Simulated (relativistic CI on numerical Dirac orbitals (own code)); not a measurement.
Method of calculation: Dirac-Coulomb-Breit CI, orbitals from a KLI potential per configuration, QED by a radiative potential, unscaled Slater integrals (own radial code, finite nucleus).

The strongest absorption lines from the ground level of an ion, among the configurations computed and to levels below about 1780 eV (vacuum wavelength in Å, gf): 11.027 (0.94), 11.148 (0.83), 11.192 (1.2), 11.617 (0.046), 12.176 (0.21), 24.192 (0.82), 24.433 (0.4), 26.185 (0.051).

(1) Which ion is it?
A. Fr LXXIII
B. Tl LXV
C. Fr LXIX
D. Fr LXXI

## Answers

(1) D. Fr LXXI has 17 electrons and the ground level 3s²3p⁵ ²P°3/2; the strongest line goes to 3s²3p⁴3d ²D5/2. The pattern of lines fixes the number of electrons, and along that sequence the line energies rise steadily with the charge (about as its square where n changes within one kind of shell, about linearly where n is kept but much faster in heavy ions where fine structure, which grows about as Z⁴, sets the gap, and irregularly where shells cross), which fixes Z. Configurations outside the model, such as inner-shell arrays, can give stronger lines. At this charge energies of transitions that change n are usually good to better than 1 %, and those within a shell (Δn = 0) to a few per cent.

LS names give the leading component of a level, which can be under half, so a name can repeat, a term be missing and a line seem to break the LS rules.

The run behind this took 2.1 s (wall time) on one thread of Arm Neoverse N1. The host was shared with other jobs.
